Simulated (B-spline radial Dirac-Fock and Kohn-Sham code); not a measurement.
## How the binding energies of Es⁷⁺ add up

System: the Es⁷⁺ ion in the configuration [Rn] 5f6; nuclear rms radius 5.8505 fm (A = 252).

Level of theory: multi-electron Dirac-Fock with separately optimised hole states, Breit and Lamb-shift corrections added in first order; a B-spline atomic structure program. The model has no electron correlation. Energies are counted from the vacuum level.

All terms are in eV, carry their sign (relaxation lowers the binding energy) and add up to the binding energy; ⟨r⟩ is the mean radius of the orbital in the initial state.

```tsv
subshell	−ε (Koopmans)	relaxation	Breit	self-energy	vacuum polarisation	binding energy	⟨r⟩ (bohr)
K (1s)	139578.8	-109.56	-622.37	-463.34	129.65	138513.2	0.012
L1 (2s)	27117.9	-64.42	-80.40	-79.86	21.85	26915.1	0.050
L2 (2p1/2)	26197.7	-70.89	-133.29	-10.15	3.37	25986.8	0.040
L3 (2p3/2)	20643.6	-63.11	-66.64	-7.44	-0.62	20505.8	0.052
M1 (3s)	7179.3	-35.79	-16.41	-18.76	5.18	7113.6	0.131
M2 (3p1/2)	6758.6	-37.62	-27.55	-2.89	0.89	6691.5	0.123
M3 (3p3/2)	5442.7	-33.36	-12.85	-2.03	-0.20	5394.2	0.143
M4 (3d3/2)	4792.0	-37.38	-11.80	1.12	-0.22	4743.7	0.123
M5 (3d5/2)	4539.0	-36.04	-7.82	0.50	-0.21	4495.4	0.129
N1 (4s)	2036.5	-16.09	-3.92	-5.12	1.43	2012.8	0.284
N2 (4p1/2)	1841.1	-16.36	-6.72	-0.68	0.23	1817.6	0.281
N3 (4p3/2)	1481.2	-14.17	-2.65	-0.46	-0.07	1463.8	0.318
N4 (4d3/2)	1173.3	-14.62	-2.08	0.36	-0.07	1156.9	0.312
N5 (4d5/2)	1108.7	-14.00	-1.10	0.20	-0.07	?	0.323
N6 (4f5/2)	702.9	-15.18	-0.15	0.33	-0.06	687.8	0.307
N7 (4f7/2)	685.3	-14.85	0.29	0.27	-0.06	671.0	0.312
O1 (5s)	568.1	-5.81	-0.92	-1.34	0.38	560.4	0.580
O2 (5p1/2)	485.3	-5.57	-1.56	-0.14	0.05	478.1	0.598
O3 (5p3/2)	392.6	-4.51	-0.50	-0.08	-0.03	387.5	0.673
O4 (5d3/2)	267.5	-3.93	-0.28	0.11	-0.02	263.4	0.733
O5 (5d5/2)	253.1	-3.66	-0.07	0.08	-0.02	249.4	0.758
O6,7 (5f)	115.9	-2.25	0.15	0.07	-0.01	113.9	0.967
P1 (6s)	167.3	-0.93	-0.20	-0.32	0.09	166.0	1.209
P2 (6p1/2)	137.0	-0.85	-0.32	-0.02	0.01	135.8	1.294
P3 (6p3/2)	116.5	-0.56	-0.09	-0.01	-0.01	115.8	1.462
```

Question: Which binding energy belongs in the row of N5 (4d5/2)?

Answer: 1093.7 eV, the sum of the terms in that row (to rounding).

For the deepest level, K (1s), the Breit terms make up -0.449 % of the binding energy, QED -0.241 % and orbital relaxation -0.079 %.

Spin-orbit splittings: 2p 5481.0 eV, 3p 1297.2 eV, 3d 248.3 eV, 4p 353.8 eV, 4d 63.17 eV, 4f 16.88 eV, 5p 90.55 eV, 5d 13.90 eV.

Going to the tabulated ground configuration of the next ion removes an electron from O6,7 (5f), computed at 113.9 eV. NIST lists 112.9 ± 2.1 eV as the ionisation energy of this species (theoretical), -0.95 eV from the computed value, within the stated uncertainty.
